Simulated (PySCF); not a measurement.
# Nuclear repulsion and electron count by hand

System: CN, charge +1, singlet, at a GFN2-xTB geometry (a state made from the parent by changing its charge). Level: PySCF with CAMB3LYP/6-311G**. Sums are taken with unrounded values, so a last digit can differ.

Coordinates (Å):

```
atom        x        y         z
----  -------  -------  --------
C1    0.00000  0.00000  -0.59337
N2    0.00000  0.00000   0.50860
```

Work out the nuclear repulsion energy and the numbers of alpha and beta electrons.

In atomic units each pair adds Z_i Z_j / r_ij, with r in bohr (1 bohr = 0.529177 Å).
| pair | r (Å) | r (bohr) | Z_i Z_j | term (Eh) |
|---|---|---|---|---|
| C1-N2 | 1.1020 | 2.0824 | 42 | 20.1687 |
The sum is 20.1687 Eh; PySCF gives 20.1687 Eh. The atomic numbers add up to 13, so at charge +1 there are 12 electrons; multiplicity 1 means 0 unpaired, so 6 alpha and 6 beta.
